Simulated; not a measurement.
Computed with an electronic-structure code on PBE0-D4/def2-TZVP structures; ΔE is electronic, products minus reactants. CBS: MP2 limit from def2 TZ/QZ plus the TZ coupled-cluster correction, frozen cores. This one scheme is used for every species. Functionals use def2-TZVPP. One conformer a species, not always the lowest.

`NBNC=O` + propene → `C/C=C\BN` + `NC=O`  (formal exchange of groups at a B–N bond)

```
             level  ΔE (kcal/mol)
            B97M-V           14.5
           ωB97X-V           15.4
           ωB97M-V           15.4
             BHLYP           16.3
         CAM-B3LYP           16.0
SCS-MP2/def2-TZVPP           16.1
CCSD(T)/def2-TZVPP           15.9
     MP2/CBS(def2)           15.2
```

Q: What does CCSD(T)/CBS give? (Estimate.)

A: The calculation gave: +15.6 kcal/mol. The listed levels differ from it by -1.1, -0.2, -0.2, 0.7, 0.4, 0.5, 0.3, -0.4 kcal/mol.

Largest T1 diagnostic among the species: 0.016.

At CCSD(T), def2-SVP lies +2.2 kcal/mol from the extrapolated value and def2-TZVPP +0.3 kcal/mol. From BLYP to BHLYP (50 % exact exchange), in def2-TZVPP and without D4, ΔE moves by +1.5 kcal/mol. Leaving LDA and LC-ωPBE aside and taking each functional with its dispersion term where it has one, the values, not all of them listed here, spread over 2.7 kcal/mol, from PBE-D4 to BHLYP-D4.

CCSD(T)/CBS has its own doubt, a few kJ/mol and more with outer-core shells, so smaller differences from it don't rank the levels.

Wall times of runs on species here (6 to 13 atoms): BHLYP-D4/def2-TZVPP single point (4 runs), 0.4 to 6 s each; PBE0-D4/def2-TZVP vibrational analysis (4 runs), 7 s to 4.6 min each. They ran on 2 to 4 threads of various AMD EPYC, Arm Neoverse and Intel Xeon processors (where recorded). Some hosts were shared, so the times are rough. The program was a development build.
